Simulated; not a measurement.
The fermium ion Fm23+, configuration [Xe] 4f14 5d9.

Method: Dirac Kohn-Sham, PBE, spin-unpolarised, spherical densities, point nucleus; open shells are shared between the two j in proportion to 2j + 1; computed with a radial shooting solver on a logarithmic mesh with Libxc functionals.

Energy parts (hartree):
| part | energy |
|---|---|
| total | -34739.1070 |
| kinetic | 45110.4347 |
| electron-nucleus | -90461.2553 |
| Hartree | 11150.6691 |
| exchange-correlation | -538.9555 |

Orbitals (lengths in bohr, moments of r in powers of bohr):
orbital  occ.  eigenvalue (hartree)      <r>  <1/r>  small-component weight
1s1/2       2             -5259.819  0.01196  145.0                1.56e-01
2s1/2       2             -1031.371  0.04936  37.36                3.74e-02
2p1/2       2             -997.1133  0.03949  37.16                3.75e-02
2p3/2       4             -781.9029  0.05089  25.12                3.05e-02
3s1/2       2             -282.2275   0.1291  13.41                1.30e-02
3p1/2       2             -266.7974   0.1208  13.28                1.29e-02
3p3/2       4             -216.0859   0.1411  10.08                1.09e-02
3d3/2       4             -192.7633   0.1211  9.979                1.08e-02
3d5/2       6             -183.0419   0.1269  9.399                1.03e-02
4s1/2       2             -89.90676   0.2781  5.761                4.89e-03
4p1/2       2             -82.81520   0.2752  5.637                4.78e-03
4p3/2       4             -68.95335   0.3136  4.543                3.99e-03
4d3/2       4             -58.02958   0.3068  4.374                3.77e-03
4d5/2       6             -55.56343   0.3177  4.170                3.59e-03
4f5/2       6             -41.21407   0.2992  3.939                3.26e-03
4f7/2       8             -40.52243   0.3043  3.863                3.18e-03
5s1/2       2             -35.28685   0.5530  2.682                1.79e-03
5p1/2       2             -32.29993   0.5662  2.578                1.70e-03
5p3/2       4             -28.38654   0.6332  2.186                1.44e-03
5d3/2     3.6             -23.92537   0.6673  2.023                1.27e-03
5d5/2     5.4             -23.27469   0.6858  1.953                1.22e-03
6s1/2       0             -18.24593   0.9895  1.442                7.76e-04
6p1/2       0             -16.95404    1.026  1.382                7.33e-04
6p3/2       0             -15.51864    1.118  1.227                6.52e-04

The highest occupied level is 5d5/2 at -633.34 eV. The density falls to 0.001 e/bohr^3 at r = 1.63 bohr. For comparison, the ionisation energy in NIST's Atomic Spectra Database is 647 eV (theoretical). In exact Kohn-Sham theory the highest level is minus the ionisation energy, but local and semilocal functionals leave it too shallow, through self-interaction and a potential that decays too fast; potentials with the right tail come closer. Summed over all electrons, <r^2> = 11.63 bohr^2, which gives a Langevin (diamagnetic) susceptibility term of -9.21 x 10^-6 cm^3/mol.

Beside tabulated values, note that spin-unpolarised runs miss the spin-polarisation part of the exchange energy of open shells.

The run behind this needed 0.19 s of wall time on one thread (processor not recorded).
